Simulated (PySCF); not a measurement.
Someone meant to run HF/cc-pVDZ, IEF-PCM(water) run with PySCF on CCl2F, charge +1, singlet, at a GFN2-xTB geometry (a state made from the parent by changing its charge).

The PySCF input:
```python
from pyscf import gto, scf, solvent

mol = gto.M(
    atom='''
F    -0.044891    1.567187   -0.020760
C    -0.007837    0.273588   -0.003624
Cl    1.473505   -0.420795    0.043949
Cl   -1.446973   -0.505452   -0.031679
''',
    basis='cc-pvdz',
    charge=1,
    spin=0,
    verbose=4,
)

mf = scf.RHF(mol)
mf = mf.PCM()
mf.with_solvent.method = 'IEF-PCM'
mf.with_solvent.eps = 1.78
mf.kernel()
```

What the program printed (banner, timings and long lists left out):

```
PySCF version 2.14.0

[INPUT] verbose = 4
[INPUT] num. atoms = 4
[INPUT] num. electrons = 48
[INPUT] charge = 1
[INPUT] spin (= nelec alpha-beta = 2S) = 0
[INPUT] symmetry False subgroup None
[INPUT] Mole.unit = angstrom
[INPUT] Symbol           X                Y                Z      unit          X                Y                Z       unit  Magmom
[INPUT]  1 F     -0.044891000000   1.567187000000  -0.020760000000 AA   -0.084831695458   2.961554215979  -0.039230714346 Bohr   0.0
[INPUT]  2 C     -0.007837000000   0.273588000000  -0.003624000000 AA   -0.014809783638   0.517006390968  -0.006848367475 Bohr   0.0
[INPUT]  3 Cl     1.473505000000  -0.420795000000   0.043949000000 AA    2.784520893177  -0.795187304586   0.083051573449 Bohr   0.0
[INPUT]  4 Cl    -1.446973000000  -0.505452000000  -0.031679000000 AA   -2.734382679640  -0.955165849114  -0.059864633900 Bohr   0.0

nuclear repulsion = 205.072239987314
number of shells = 20
number of NR pGTOs = 134
number of NR cGTOs = 64
basis = cc-pvdz
ecp = {}

******** <class 'pyscf.solvent._attach_solvent.PCMRHF'> ********
method = PCMRHF
initial guess = minao
damping factor = 0
level_shift factor = 0
DIIS = <class 'pyscf.scf.diis.CDIIS'>
diis_start_cycle = 1
diis_space = 8
diis_damp = 0
SCF conv_tol = 1e-09
SCF conv_tol_grad = None
SCF max_cycles = 50
direct_scf = True
direct_scf_tol = 1e-13
******** <class 'pyscf.solvent.pcm.PCM'> (In testing) ********

WARN: PCM is an experimental feature. It is still in testing.
Features and APIs may be changed in the future.

lebedev_order = 29 (302 grids per sphere)
eps = 1.78
frozen = False
Set gradient conv threshold to 3.16228e-05
Initial guess from minao.
PCM E_diel = -7.79519729285338e-05
Solvent Energy = -7.79519729285338e-05
init E= -1057.16775669638
  HOMO = -0.414010520818112  LUMO = 0.00554922087554655  gap/eV = 11.41680
PCM E_diel = -0.0509276905363227
Solvent Energy = -0.0509276905363227
cycle= 1 E= -1055.74171589103  delta_E= 1.43  |g|= 0.969  |ddm|= 1.95
  HOMO = -0.699627649010134  LUMO = -0.333783855083413  gap/eV = 9.95512
PCM E_diel = -0.0422502504266174
Solvent Energy = -0.0422502504266174
cycle= 2 E= -1055.85859215377  delta_E= -0.117  |g|= 0.777  |ddm|=  1.2
  HOMO = -0.670204610742558  LUMO = -0.165881218751665  gap/eV = 13.72334
PCM E_diel = -0.0438496488334083
Solvent Energy = -0.0438496488334083
cycle= 3 E= -1055.98972265598  delta_E= -0.131  |g|= 0.0584  |ddm|= 0.492
  HOMO = -0.654618317460332  LUMO = -0.143944527643144  gap/eV = 13.89614
PCM E_diel = -0.0438447646458872
Solvent Energy = -0.0438447646458872
cycle= 4 E= -1055.99108116375  delta_E= -0.00136  |g|= 0.0196  |ddm|= 0.0841
  HOMO = -0.657502791487804  LUMO = -0.144626732559008  gap/eV = 13.95607
PCM E_diel = -0.0438429066857937
Solvent Energy = -0.0438429066857937
cycle= 5 E= -1055.99129121724  delta_E= -0.00021  |g|= 0.00681  |ddm|= 0.0334
  HOMO = -0.658369093758291  LUMO = -0.144514827497605  gap/eV = 13.98269
PCM E_diel = -0.0438474529926968
Solvent Energy = -0.0438474529926968
cycle= 6 E= -1055.99131510499  delta_E= -2.39e-05  |g|= 0.00274  |ddm|= 0.00949
  HOMO = -0.658140951741594  LUMO = -0.144535156475843  gap/eV = 13.97593
PCM E_diel = -0.043849172081276
Solvent Energy = -0.043849172081276
cycle= 7 E= -1055.9913198304  delta_E= -4.73e-06  |g|= 0.000708  |ddm|= 0.00471
  HOMO = -0.658121307357231  LUMO = -0.144400386858111  gap/eV = 13.97906
PCM E_diel = -0.043850210914776
Solvent Energy = -0.043850210914776
cycle= 8 E= -1055.99132036289  delta_E= -5.32e-07  |g|= 0.000163  |ddm|= 0.00177
  HOMO = -0.658098182992426  LUMO = -0.144392504599369  gap/eV = 13.97864
PCM E_diel = -0.043850444714467
Solvent Energy = -0.043850444714467
cycle= 9 E= -1055.99132038824  delta_E= -2.53e-08  |g|= 5.05e-05  |ddm|= 0.000369
  HOMO = -0.658096844913097  LUMO = -0.144395576587697  gap/eV = 13.97852
PCM E_diel = -0.0438504372101061
Solvent Energy = -0.0438504372101061
cycle= 10 E= -1055.99132039074  delta_E= -2.51e-09  |g|= 1.49e-05  |ddm|= 0.000123
  HOMO = -0.658096887535602  LUMO = -0.144395353950287  gap/eV = 13.97853
PCM E_diel = -0.0438504565179723
Solvent Energy = -0.0438504565179723
cycle= 11 E= -1055.99132039094  delta_E= -1.96e-10  |g|= 4.48e-06  |ddm|= 3.31e-05
  HOMO = -0.658096906391762  LUMO = -0.144395839151969  gap/eV = 13.97852
PCM E_diel = -0.0438504421108072
Solvent Energy = -0.0438504421108072
Extra cycle  E= -1055.99132039095  delta_E= -1.02e-11  |g|= 2.52e-06  |ddm|= 6.25e-06
converged SCF energy = -1055.99132039095
```

Find the mistake and give the fix.

The optical dielectric constant of water was typed for the static one. The run ends without an error, but with the wrong result: -1055.99132 Eh against -1056.04767 Eh for the correct input (35.36 kcal/mol). Mend: 78.3553.
```diff
 mf.with_solvent.method = 'IEF-PCM'
-mf.with_solvent.eps = 1.78
+mf.with_solvent.eps = 78.3553
 mf.kernel()
```
